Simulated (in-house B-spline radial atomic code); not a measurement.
Whole-atom quantities along the 55-electron series, configuration 1s2 2s2 2p6 3s2 3p6 3d10 4s2 4p6 4d10 4f5/2(6) 4f7/2(3). Breit and QED terms are first order and not part of the total energy; the density at the nucleus is averaged over the nuclear charge. Computed with an all-electron radial atomic-structure program (B-spline basis): Dirac-Hartree-Fock, jj configuration that fills j = l - 1/2 first, finite nuclei.

For ions that NIST doesn't list, the configuration is carried over from the isoelectronic series.

```json
{"ion": "Lr48+", "Z": "103", "E/Z² (Eh)": "-3.4189", "Σ<r²> (bohr²)": "2.6594", "n(0)/Z³ (bohr⁻³)": "12.229", "Lamb diamagnetic shielding (ppm)": "15952.5", "repulsion over attraction": "0.088446", "Breit energy (eV)": "1487.83", "vacuum polarisation (eV)": "-436.15"}
{"ion": "Rf49+", "Z": "104", "E/Z² (Eh)": "-3.4373", "Σ<r²> (bohr²)": "2.5821", "n(0)/Z³ (bohr⁻³)": "12.933", "Lamb diamagnetic shielding (ppm)": "16250.5", "repulsion over attraction": "0.087253", "Breit energy (eV)": "1542.84", "vacuum polarisation (eV)": "-465.21"}
{"ion": "Db50+", "Z": "105", "E/Z² (Eh)": "-3.4559", "Σ<r²> (bohr²)": "2.5079", "n(0)/Z³ (bohr⁻³)": "13.686", "Lamb diamagnetic shielding (ppm)": "16556", "repulsion over attraction": "0.086065", "Breit energy (eV)": "1599.63", "vacuum polarisation (eV)": "-496.34"}
{"ion": "Sg51+", "Z": "106", "E/Z² (Eh)": "-3.4748", "Σ<r²> (bohr²)": "2.4367", "n(0)/Z³ (bohr⁻³)": "14.493", "Lamb diamagnetic shielding (ppm)": "16869.5", "repulsion over attraction": "0.084881", "Breit energy (eV)": "1658.29", "vacuum polarisation (eV)": "-529.71"}
{"ion": "Bh52+", "Z": "107", "E/Z² (Eh)": "-3.4939", "Σ<r²> (bohr²)": "2.3683", "n(0)/Z³ (bohr⁻³)": "15.359", "Lamb diamagnetic shielding (ppm)": "17191.4", "repulsion over attraction": "0.083701", "Breit energy (eV)": "1718.88", "vacuum polarisation (eV)": "-565.48"}
{"ion": "Hs53+", "Z": "108", "E/Z² (Eh)": "-3.5133", "Σ<r²> (bohr²)": "2.3026", "n(0)/Z³ (bohr⁻³)": "16.318", "Lamb diamagnetic shielding (ppm)": "17522.7", "repulsion over attraction": "0.082522", "Breit energy (eV)": "1781.52", "vacuum polarisation (eV)": "-604.04"}
{"ion": "Mt54+", "Z": "109", "E/Z² (Eh)": "-3.5328", "Σ<r²> (bohr²)": "2.2394", "n(0)/Z³ (bohr⁻³)": "17.202", "Lamb diamagnetic shielding (ppm)": "17861.2", "repulsion over attraction": "0.081355", "Breit energy (eV)": "1846.1", "vacuum polarisation (eV)": "-644.62"}
{"ion": "Ds55+", "Z": "110", "E/Z² (Eh)": "-3.5527", "Σ<r²> (bohr²)": "2.1786", "n(0)/Z³ (bohr⁻³)": "18.196", "Lamb diamagnetic shielding (ppm)": "18210.3", "repulsion over attraction": "0.080189", "Breit energy (eV)": "1912.91", "vacuum polarisation (eV)": "-688.42"}
{"ion": "Rg56+", "Z": "111", "E/Z² (Eh)": "-3.573", "Σ<r²> (bohr²)": "2.1201", "n(0)/Z³ (bohr⁻³)": "19.352", "Lamb diamagnetic shielding (ppm)": "18571.2", "repulsion over attraction": "0.079019", "Breit energy (eV)": "1982.1", "vacuum polarisation (eV)": "-736.02"}
```

(1) With what power of Z does the column «Breit energy (eV)» change over this range?

Answers

(1) A fit of the logarithm of its size against log Z from Z = 103 to 111 has slope 3.83.

Time and hardware: 9 timed runs behind this needed 0.49 to 2 s of wall time each (median 0.76 s), on one thread (processor not recorded).
